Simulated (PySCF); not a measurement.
H3Si2, charge +1, singlet, at a GFN2-xTB geometry (a state made from the parent by changing its charge).

The PySCF input:
```python
from pyscf import gto, scf, dft

mol = gto.Mole()
mol.atom = '''
    Si    1.089738   -0.570993    0.155439
    Si   -0.960089    0.456843   -0.110172
    H     1.988935    0.442265   -0.481897
    H    -1.796569    1.600186   -0.547757
    H    -2.007452   -0.444354    0.395925
'''
mol.basis = '6-31g**'
mol.charge = 1
mol.spin = 0
mol.verbose = 4
mol.build()

mf = dft.RKS(mol)
mf.xc = 'camb3lyp'
mf.kernel()
mf.analyze()
```

Question: What does this run give for the number of basis functions, nuclear repulsion energy, HOMO-LUMO gap, total energy, HOMO energy?

Answer: 
| Quantity | Value |
|---|---|
| number of basis functions | 51 |
| nuclear repulsion energy | 67.2931 Eh |
| HOMO-LUMO gap | 4.41 eV |
| total energy | -580.3338 Eh |
| HOMO energy | -13.72 eV |
